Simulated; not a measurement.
Relaxation of CH$_{7}$BO$_{2}$ (11 atoms, charge 0, multiplicity 1), to a largest force component of 0.03 eV/Å in at most 50 steps.

All numbers below come from RKS PBE/def2-SVP.

```xyz
11
Properties=species:S:1:pos:R:3:forces:R:3
B 0.080 -0.376 -0.059 -0.09 0.17 -0.55
H 0.042 -0.522 1.138 0.00 -0.16 0.49
H 1.115 -0.191 -0.664 0.01 -0.03 0.02
O -1.048 -0.550 -0.811 0.01 -0.01 0.12
H -1.834 -0.748 -0.268 0.07 0.00 -0.06
O -0.147 2.060 0.839 -0.07 -0.44 0.31
C -1.437 2.552 0.508 0.05 -0.01 0.02
H -2.017 1.832 -0.117 -0.02 0.02 -0.01
H -2.046 2.822 1.403 0.03 -0.01 -0.01
H -1.293 3.476 -0.090 -0.02 -0.05 0.01
H -0.246 1.291 1.454 0.02 0.50 -0.32
```

Problem. Where does it end, and by what steps?

Solution. The run converged. After 19 steps the energy has fallen by 0.151 eV; H3 moved furthest, 1.01 Å.

| step | energy less start (eV) | largest force component (eV/Å) | accepted |
| --- | --- | --- | --- |
| 0 | 0.0000 | 0.548 | yes |
| 1 | -0.0156 | 0.361 | yes |
| 2 | -0.0258 | 0.247 | yes |
| 3 | -0.0351 | 0.195 | yes |
| 4 | -0.0464 | 0.266 | yes |
| 5 | -0.0576 | 0.558 | yes |
| 6 | -0.0698 | 0.390 | yes |
| 7 | -0.0876 | 0.135 | yes |
| 8 | -0.0943 | 0.100 | yes |
| 9 | -0.1076 | 0.259 | yes |
| 10 | -0.1197 | 0.247 | yes |
| 11 | -0.1312 | 0.349 | yes |
| 12 | -0.1323 | 0.489 | yes |
| 13 | -0.1141 | 0.582 | no |
| 14 | -0.1476 | 0.236 | yes |
| 15 | -0.1452 | 0.152 | no |
| 16 | -0.1508 | 0.035 | yes |
| 17 | -0.1508 | 0.046 | yes |
| 18 | -0.1504 | 0.073 | no |
| 19 | -0.1510 | 0.009 | yes |

```xyz
11
Properties=species:S:1:pos:R:3
B -0.037 0.041 -0.045
H 0.523 -0.643 0.813
H 0.643 0.683 -0.836
O -1.263 -0.408 -0.568
H -1.618 -1.147 -0.048
O -0.459 1.459 1.063
C -1.275 2.455 0.420
H -2.155 1.990 -0.069
H -1.587 3.225 1.155
H -0.641 2.922 -0.355
H -0.961 1.069 1.805
```

Whether the end is a true minimum wasn't checked by a vibrational analysis.

The run took 53 s on 2 threads of Intel(R) Xeon(R) Platinum 8259CL CPU @ 2.50GHz (Skylake/Cascade Lake), on a shared host, peak memory 0.15 GiB.
